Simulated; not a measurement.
Gas-phase electronic energies from the program, PBE0-D4/def2-TZVP geometries. CBS: MP2 limit from def2 TZ/QZ plus the TZ coupled-cluster correction, frozen cores. Functionals use def2-TZVPP. For Ge outer-core shells are correlated without core-valence functions, which leaves a few kJ/mol of doubt a bond. Scalar relativity is left out up to krypton. Each species was taken in one conformer, which may not be the lowest.

`C[O][Ge]([OH])([SiH3])[Cl]` + `F[SiH2][CH2][AlH2]` → `F[SiH]([SiH3])[CH2][AlH2]` + `C[O][GeH]([OH])[Cl]`  (formal exchange of groups at the Si–Ge bond)

| level | ΔE (kcal/mol) |
| --- | --- |
| PBE-D4 | 2.7 |
| ωB97M-V | 5.0 |
| PBE | 3.2 |
| HF/def2-TZVPP | 9.8 |
| CCSD/def2-TZVPP | 6.2 |
| HF/def2-QZVPP | 9.7 |
| MP2/CBS(def2) | 6.5 |
| CCSD/CBS(def2) | 6.2 |

Problem. What does CCSD(T)/CBS give? (Estimate.)

Solution. The calculation gave: +5.6 kcal/mol. The listed levels differ from it by -2.9, -0.6, -2.4, 4.2, 0.6, 4.1, 0.9, 0.6 kcal/mol.

Largest T1 diagnostic among the species: 0.012.

In def2-TZVPP, CCSD(T) changes the Hartree–Fock value by −4.3 kcal/mol (the triples alone add −0.7 kcal/mol) and MP2 changes it by −3.4 kcal/mol. The D4 term adds −1.0 kcal/mol with B3LYP and −0.4 kcal/mol with PBE0; it sums over pairs of atoms, weighted by their polarisabilities, and B3LYP, whose exchange is more repulsive, gets the larger term.

B3LYP here is the variant with VWN-RPA as its local correlation; programs differ in this.

CCSD(T)/CBS has its own doubt, a few kJ/mol and more with outer-core shells, so smaller differences from it don't rank the levels.

Wall times of runs on species here (10 to 13 atoms): PBE-D4/def2-TZVPP single point (4 runs), 2.7 to 6.5 s each on 2 to 4 threads, plus one NVIDIA H100 GPU for one of the runs; PBE0-D4/def2-TZVP vibrational analysis (2 runs), 2.9 to 3.1 min each on 2 to 4 threads. They ran on various AMD EPYC, Arm Neoverse and Intel Xeon processors. The hosts and some GPUs were shared with other jobs. The program was a development build.
